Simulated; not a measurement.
Reaction (atomization): `N=C1OC([SiH3])O1` → 2 C• + 5 H• + N• + 2 O• + Si•

Computed with an electronic-structure code on PBE0-D4/def2-TZVP structures; ΔE is electronic, products minus reactants. CBS: MP2 limit from def2 TZ/QZ plus the TZ coupled-cluster correction, frozen cores. This one scheme is used for every species, atoms too. DFT in def2-TZVPP. Open shells (•) are unrestricted, without spin–orbit coupling. Spin–orbit coupling would lower the free atoms: a little for C, O, Si. One conformer a species, not always the lowest.

**Question.** What is ΔE at CCSD(T)/CBS? (Best estimate.)

**Answer.** The calculation gave: +4205.0 kJ/mol.

**Question.** What do these levels give: PBE0-D4, PBE0, CCSD/def2-TZVPP, HF/def2-QZVPP, HF/CBS(def2), MP2/CBS(def2)? (An estimate is asked.)

**Answer.** The program gave: PBE0-D4 4234.7, PBE0 4215.4, CCSD/def2-TZVPP 3980.6, HF/def2-QZVPP 2795.5, HF/CBS(def2) 2796.6, MP2/CBS(def2) 4318.5 kJ/mol.

Largest T1 diagnostic among the species: 0.015.

The D4 term adds +36.9 kJ/mol with B3LYP and +19.3 kJ/mol with PBE0; it sums over pairs of atoms, weighted by their polarisabilities, and B3LYP, whose exchange is more repulsive, gets the larger term. From PBE to PBE0 (25 % exact exchange), in def2-TZVPP and without D4, ΔE moves by −140.2 kJ/mol: exact exchange takes away binding that semilocal exchange gives to molecules. In def2-TZVPP, CCSD(T) changes the Hartree–Fock value by +1284.9 kJ/mol (the triples alone add +92.5 kJ/mol) and MP2 changes it by +1398.3 kJ/mol; breaking electron pairs costs correlation energy, which Hartree–Fock lacks.

B3LYP here is the variant with VWN-RPA as its local correlation; programs differ in this.

For atomizations the MP2-based limit and the directly extrapolated one differ by several kJ/mol either way, and by 10 to 25 for some Ge, Se and Sn compounds, so smaller differences from it don't rank the levels.

Wall times of runs on species here (11 atoms): PBE0-D4/def2-TZVPP single point, 3.4 s; MP2/def2-QZVPP single point, 28 s; PBE0-D4/def2-TZVP relaxation, 37 s; CCSD(T)/def2-TZVPP single point, 4.6 min. They ran on 4 threads of Arm Neoverse V1. The hosts were shared, and the program was a development build.
